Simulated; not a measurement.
C4H5B, SMILES `B1C=CC=C1` (excited triplet) (charge 0, multiplicity 3). This triplet is an excited state, 1.06 eV above the relaxed singlet at the level frozen-core CCSD(T)/cc-pVTZ // B3LYP-D3(BJ)/def2-TZVP.

These are frozen-core CCSD(T)/cc-pVTZ // B3LYP-D3(BJ)/def2-TZVP in values and carry that method's errors.

Input:
```yaml
crystal:
  periodic: [false, false, false]
  atoms:
    - { symbol: B, position_ang: [0.369175, 1.270189, 0.136584] }
    - { symbol: C, position_ang: [1.255856, 0.017175, 0.008191] }
    - { symbol: C, position_ang: [0.394877, -1.125415, -0.117411] }
    - { symbol: C, position_ang: [-0.937576, -0.741791, -0.083492] }
    - { symbol: C, position_ang: [-1.052695, 0.68182, 0.067013] }
    - { symbol: H, position_ang: [0.69887, 2.404542, 0.258545] }
    - { symbol: H, position_ang: [2.333152, -0.090439, 0.002355] }
    - { symbol: H, position_ang: [0.728836, -2.14926, -0.224336] }
    - { symbol: H, position_ang: [-1.769159, -1.430067, -0.16073] }
    - { symbol: H, position_ang: [-2.021338, 1.163247, 0.113281] }
basis:
  gaussian: { orbitals: cc-pVTZ }
correlation:
  method: ccsd_t
magnetization:
  spin_polarized: true
  initial_magnetization: 2
```

Output:

```
Functional definition: HF
1263 factors; integrals over basis functions are off by at most 1.6e-3 eV
mean field evaluation 1: about -4869.0612 eV, gradient 2.2e1 eV
mean field evaluation 2: about -4869.0639 eV, gradient 2.2e1 eV
mean field evaluation 4: about -4872.1371 eV, gradient 2.9e0 eV
mean field evaluation 8: about -4872.2538 eV, gradient 2.2e-1 eV
mean field evaluation 16: about -4871.7471 eV, gradient 8.1e0 eV
mean field evaluation 32: about -4865.7170 eV, gradient 1.4e1 eV
mean field -4872.25573236 eV, -179.0520956307 hartree, gradient 2.7e-6 eV, S^2 2.021272; 2 other end points of the search recorded, 0 dependent functions left out
5 core orbitals not correlated
reference -4872.25573236 eV, -179.0520956307 hartree; 13, 11 occupied and 202, 204 virtual orbitals, 1263 factors
second order -18.82564871 eV of doubles, -0.00000000 eV of singles
cycle   1  -19.28086232 eV  change   -4.6e-1 eV  update   1.0e-1
cycle   2  -19.79967625 eV  change   -5.2e-1 eV  update   3.3e-2
cycle   3  -19.91626212 eV  change   -1.2e-1 eV  update   2.1e-2
cycle   4  -19.91025474 eV  change    6.0e-3 eV  update   9.3e-3
cycle   5  -19.91331037 eV  change   -3.1e-3 eV  update   5.2e-3
cycle   6  -19.91411336 eV  change   -8.0e-4 eV  update   1.9e-3
cycle   7  -19.91426401 eV  change   -1.5e-4 eV  update   7.0e-4
cycle   8  -19.91447653 eV  change   -2.1e-4 eV  update   2.6e-4
cycle   9  -19.91443495 eV  change    4.2e-5 eV  update   7.5e-5
cycle  10  -19.91440004 eV  change    3.5e-5 eV  update   3.3e-5
cycle  11  -19.91443137 eV  change   -3.1e-5 eV  update   1.2e-5
cycle  12  -19.91443190 eV  change   -5.4e-7 eV  update   5.0e-6
perturbative correction -0.98607345 eV, -0.0362375310 hartree
Total energy: -4893.15623771 eV, -179.8201750356 hartree
```
